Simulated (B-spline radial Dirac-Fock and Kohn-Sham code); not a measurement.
How the binding energies of Lr⁶⁰⁺ add up

System: the Lr⁶⁰⁺ ion, [Kr] 4d7; nuclear rms radius 5.9465 fm (A = 266).

Model: Dirac-Fock ΔSCF + Breit + QED. Program: a radial B-spline solver. The model has no electron correlation. Energies are counted from the vacuum level. Subshells whose hole state is unreliable or did not converge are left out.

All terms are in eV, carry their sign (relaxation lowers the binding energy) and add up to the binding energy; ⟨r⟩ is the mean radius of the orbital in the initial state.

```
subshell  −ε (Koopmans)  relaxation    Breit      QED  binding energy  ⟨r⟩ (bohr)
       K       157582.1      -78.81  -721.08  -385.88        156396.4       0.011
      L1        33720.2      -32.82   -97.49   -69.14         33520.8       0.047
      L2        32744.1      -39.41  -160.22    -9.91         32534.5       0.037
      L3        25904.1      -30.93   -77.82    -9.99         25785.3       0.049
      M1        11316.5       -9.41   -21.86   -16.45         11268.8       0.122
      M2        10875.6      -10.76   -35.32    -2.90         10826.6       0.114
      M3         9201.8       -8.11   -16.70    -2.98          9174.0       0.134
      M5         8225.7       -9.82   -10.42     0.22          8205.7       0.120
      N1         5162.8       -1.61    -7.09    -5.30          5148.8       0.249
      N2         4954.8       -1.81   -11.13    -0.90          4941.0       0.244
      N3         4406.5       -1.34    -5.13    -0.99          4399.1       0.274
    N4,5         4041.3       -1.47    -3.60     0.13          4036.3       0.270
```

For the deepest level, K (1s), the Breit terms make up -0.461 % of the binding energy, QED -0.247 % and orbital relaxation -0.050 %.

Spin-orbit splittings: 2p 6749.2 eV, 3p 1652.6 eV, 4p 541.9 eV.

Going to the tabulated ground configuration of the next ion removes an electron from N4,5 (4d), computed at 4036.3 eV. NIST lists 3996 ± 10 eV as the ionisation energy of this species (theoretical), -40.35 eV from the computed value. Where a p, d or f shell is open in either ion the computed value averages over both j values and all terms, while the table refers to the lowest levels; that difference holds spin-orbit splitting (largest in heavy or highly charged ions), term energies where several electrons share open shells, and correlation, and it can reach 10 % or more.
